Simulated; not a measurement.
The gradient vanishes at this geometry of C5H10S.

```xyz
16

C      0.5223     0.1302     0.1214
C     -1.6299     0.0968     0.2539
C     -0.6154     0.9683    -0.5091
C     -0.4892    -0.3479     1.1885
S      1.9199     1.0178     0.8602
C      0.9910    -0.9917    -0.7817
H     -2.4757     0.6070     0.7144
H     -2.0111    -0.7261    -0.3526
H     -0.6009     1.9933    -0.1387
H     -0.6628     0.9809    -1.6000
H     -0.4291    -1.3988     1.4760
H     -0.4459     0.2686     2.0887
H      2.6062     1.2337    -0.2746
H      1.5516    -0.5985    -1.6338
H      0.1346    -1.5481    -1.1752
H      1.6344    -1.6854    -0.2376
```
Charge 0, spin multiplicity 1.

### Question
Minimum or saddle, according to PBE0-D3(BJ)/def2-TZVP, restricted?

### Answer
Minimum. Modes (cm⁻¹): 151, 200, 255, 281, 312, 352 (the lowest ones). The finite-difference Hessian keeps the D3 coordination weights fixed. Another start of this set ends 10.6 kcal/mol lower at this level (C[C@@H]1SC1(C)C; C1).
